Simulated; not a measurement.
Input (PBE0/def2-QZVPP):
A basis named .json is the Basis Set Exchange file of that set.

Input:
```yaml
crystal:
  periodic: [false, false, false]
  atoms:
    - {symbol: Si, position_ang: [-1.55689240, -0.01072249, 0.03241634]}
    - {symbol: Ge, position_ang: [0.73062527, 0.00503190, -0.01521248]}
    - {symbol: H, position_ang: [-2.28844008, 1.22713903, 0.33001745]}
    - {symbol: H, position_ang: [-2.28308120, -1.25862361, -0.23483298]}
    - {symbol: H, position_ang: [1.49677345, -1.27472892, -0.32310709]}
    - {symbol: H, position_ang: [1.49123289, 1.29530766, 0.26089327]}
basis:
  gaussian:
    orbitals: def2-QZVPP.json
hamiltonian:
  xc: {name: PBE0}
total_charge: 1
magnetization: {spin_polarized: true, initial_magnetization: 1}
```

End of the output:

```
integrals: 0.20 GiB planned
1185 factors; their error is unknown
mean field: 1.77 GiB planned
mean field evaluation 1: about -64441.9804 eV, gradient 1.2e1 eV
mean field evaluation 2: about -64442.4532 eV, gradient 7.6e0 eV
mean field evaluation 4: about -64442.6458 eV, gradient 7.5e-1 eV
mean field evaluation 8: about -64442.7934 eV, gradient 2.9e-1 eV
mean field evaluation 16: about -64442.7934 eV, gradient 3.0e-5 eV
mean field -64442.79342965 eV, -2368.2289776455 hartree, gradient 3.0e-5 eV, S^2 0.754529; 0 other end points of the search recorded, 0 dependent functions left out
reference -64442.79346994 eV, -2368.2289791260 hartree; 25, 24 occupied and 254, 255 virtual orbitals, 1185 factors
Total energy: -64442.79346994 eV, -2368.2289791260 hartree
```
